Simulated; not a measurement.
Co V, configuration [Ne] 3s1 3p6 3d5 4d1 (not the ground configuration).

All-electron calculation, non-relativistic Kohn-Sham, exchange-only PBE, spin-polarised, spherical densities, point nucleus; open shells are filled with parallel spins first. Program: a radial shooting solver on a logarithmic mesh with Libxc functionals.

Energy parts (eV):
total: -37346.122
kinetic: 37346.122
electron-nucleus: -87375.885
Hartree: 14201.347
exchange: -1517.706

Orbitals (lengths in bohr, moments of r in powers of bohr; r(max) is where P^2 peaks; r(90%) holds 90 % of the orbital's charge):
[
 {"orbital": "1s up", "occ.": "1", "eigenvalue (eV)": "-7596.406", "<r>": "0.05690", "r(max)": "0.03749", "r(90%)": "0.101"},
 {"orbital": "1s down", "occ.": "1", "eigenvalue (eV)": "-7595.791", "<r>": "0.05691", "r(max)": "0.03750", "r(90%)": "0.101"},
 {"orbital": "2s up", "occ.": "1", "eigenvalue (eV)": "-962.5583", "<r>": "0.2590", "r(max)": "0.2161", "r(90%)": "0.401"},
 {"orbital": "2s down", "occ.": "1", "eigenvalue (eV)": "-958.1327", "<r>": "0.2582", "r(max)": "0.2159", "r(90%)": "0.399"},
 {"orbital": "2p up", "occ.": "3", "eigenvalue (eV)": "-845.9811", "<r>": "0.2264", "r(max)": "0.1732", "r(90%)": "0.370"},
 {"orbital": "2p down", "occ.": "3", "eigenvalue (eV)": "-842.5375", "<r>": "0.2257", "r(max)": "0.1730", "r(90%)": "0.369"},
 {"orbital": "3s up", "occ.": "1", "eigenvalue (eV)": "-175.4801", "<r>": "0.7572", "r(max)": "0.6673", "r(90%)": "1.12"},
 {"orbital": "3s down", "occ.": "0", "eigenvalue (eV)": "-165.2386", "<r>": "0.7650", "r(max)": "0.6701", "r(90%)": "1.14"},
 {"orbital": "3p up", "occ.": "3", "eigenvalue (eV)": "-139.9970", "<r>": "0.7774", "r(max)": "0.6676", "r(90%)": "1.18"},
 {"orbital": "3p down", "occ.": "3", "eigenvalue (eV)": "-129.9988", "<r>": "0.7889", "r(max)": "0.6716", "r(90%)": "1.20"},
 {"orbital": "3d up", "occ.": "5", "eigenvalue (eV)": "-80.9069", "<r>": "0.8240", "r(max)": "0.6207", "r(90%)": "1.34"},
 {"orbital": "3d down", "occ.": "0", "eigenvalue (eV)": "-71.3412", "<r>": "0.8549", "r(max)": "0.6306", "r(90%)": "1.41"},
 {"orbital": "4d up", "occ.": "1", "eigenvalue (eV)": "-28.3451", "<r>": "2.653", "r(max)": "2.417", "r(90%)": "3.90"}
]

The highest occupied level is 4d up at -28.345 eV. The configuration is held as typed, so some empty levels lie below it. Virial ratio -V/T = 2.00000. Summed over all electrons, <r^2> = 17.66 bohr^2, which gives a Langevin (diamagnetic) susceptibility term of -14 x 10^-6 cm^3/mol.

The calculation behind this needed 0.1 s of wall time on one thread of Arm Neoverse V2. The host was shared with other jobs, which can slow a run.
